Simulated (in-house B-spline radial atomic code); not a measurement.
Orbital energies and mean radii along the 97-electron series, configuration 1s2 2s2 2p6 3s2 3p6 3d10 4s2 4p6 4d10 4f14 5s2 5p6 5d10 5f5/2(6) 5f7/2(5) 6s2 6p6. The effective charge is n√(-2ε), a non-relativistic measure. Computed with an all-electron radial atomic-structure program (B-spline basis): Dirac-Hartree-Fock, jj configuration that fills j = l - 1/2 first, finite nuclei.

```csv
ion,Z,energy of 5p3/2 (Eh),mean radius of 5p3/2 (bohr),energy of 5d5/2 (Eh),mean radius of 5d5/2 (bohr),energy of 6p1/2 (Eh),mean radius of 6p1/2 (bohr),energy of 5f7/2 (Eh),mean radius of 5f7/2 (bohr),effective charge of 5p3/2
Es2+,99,-10.874,0.6791,-5.8309,0.77468,-2.1082,1.4328,-0.89809,1.152,23.317
Fm3+,100,-11.844,0.66678,-6.6409,0.75805,-2.6949,1.3759,-1.5123,1.0677,24.335
Md4+,101,?,?,?,?,?,?,?,?,?
No5+,102,-14.022,0.64295,-8.4818,0.72582,-4.0422,1.2714,-2.9467,0.95288,26.479
Lr6+,103,-15.213,0.63148,-9.4963,0.7104,-4.7926,1.2246,-3.7541,0.90938,27.58
Rf7+,104,-16.464,0.62031,-10.567,0.69549,-5.591,1.1811,-4.6165,0.87162,28.692
Db8+,105,-17.774,0.60945,-11.692,0.6811,-6.4359,1.1407,-5.5315,0.83824,29.811
Sg9+,106,-19.139,0.59889,-12.869,0.66724,-7.3268,1.1031,-6.4973,0.80833,30.935
Bh10+,107,?,?,?,?,?,?,?,?,?
Hs11+,108,?,?,?,?,?,?,?,?,?
Mt12+,109,-23.555,0.569,-16.695,0.62863,-10.271,1.004,-9.6851,0.73377,34.318
```

Fill in the row of Md4+.

energy of 5p3/2 (Eh): -12.897; mean radius of 5p3/2 (bohr): 0.65472; energy of 5d5/2 (Eh): -7.528; mean radius of 5d5/2 (bohr): 0.74172; energy of 6p1/2 (Eh): -3.3418; mean radius of 6p1/2 (bohr): 1.3218; energy of 5f7/2 (Eh): -2.1979; mean radius of 5f7/2 (bohr): 1.0043; effective charge of 5p3/2: 25.394.

Fill in the row of Bh10+.

energy of 5p3/2 (Eh): -20.558; mean radius of 5p3/2 (bohr): 0.58864; energy of 5d5/2 (Eh): -14.096; mean radius of 5d5/2 (bohr): 0.65388; energy of 6p1/2 (Eh): -8.2631; mean radius of 6p1/2 (bohr): 1.068; energy of 5f7/2 (Eh): -7.5122; mean radius of 5f7/2 (bohr): 0.78124; effective charge of 5p3/2: 32.061.

Fill in the row of Hs11+.

energy of 5p3/2 (Eh): -22.031; mean radius of 5p3/2 (bohr): 0.57868; energy of 5d5/2 (Eh): -15.371; mean radius of 5d5/2 (bohr): 0.64102; energy of 6p1/2 (Eh): -9.2447; mean radius of 6p1/2 (bohr): 1.035; energy of 5f7/2 (Eh): -8.5752; mean radius of 5f7/2 (bohr): 0.75651; effective charge of 5p3/2: 33.189.

How does the screening of 5p3/2 change?

Z less the effective charge goes from 75.68 at Z = 99 to 74.68 at Z = 109.

Run times: 11 timed runs behind this needed 1.2 to 2 s of wall time each (median 1.7 s), on one thread (processor not recorded).
